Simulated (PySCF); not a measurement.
Here is a job for PySCF.
```python
from pyscf import gto, scf, mcscf
import numpy

mol = gto.Mole()
mol.atom = '''
    F    -0.997766    0.232658    0.132884
    B     0.045214   -0.546691   -0.352082
    O     1.094228    0.079941    0.070556
'''
mol.basis = '6-31g'
mol.charge = 0
mol.spin = 2
mol.verbose = 4
mol.build()

mf = scf.ROHF(mol)
mf.kernel()
mc = mcscf.CASSCF(mf, 4, 4)
mc.fix_spin_(ss=2.0)
mc.kernel()
occ = numpy.linalg.eigvalsh(mc.fcisolver.make_rdm1(mc.ci, mc.ncas, mc.nelecas))[::-1]
ss = mc.fcisolver.spin_square(mc.ci, mc.ncas, mc.nelecas)[0]
print('natural occupations', occ.round(4), ' <S^2>', round(ss, 4))
```

Question: What does this run give for the SCF-reference dipole moment, nuclear repulsion energy, SCF-reference Mulliken (on the basis functions themselves) charges in atom order?

Answer: 
```json
{
  "SCF-reference dipole moment": "2.14 D",
  "nuclear_repulsion_energy": "51.6667 Eh",
  "SCF-reference Mulliken (on the basis functions themselves) charges in atom order": "F1 -0.47, B2 0.76, O3 -0.29"
}
```

These values belong to the state on which the SCF converged, which isn't shown to be the lowest.
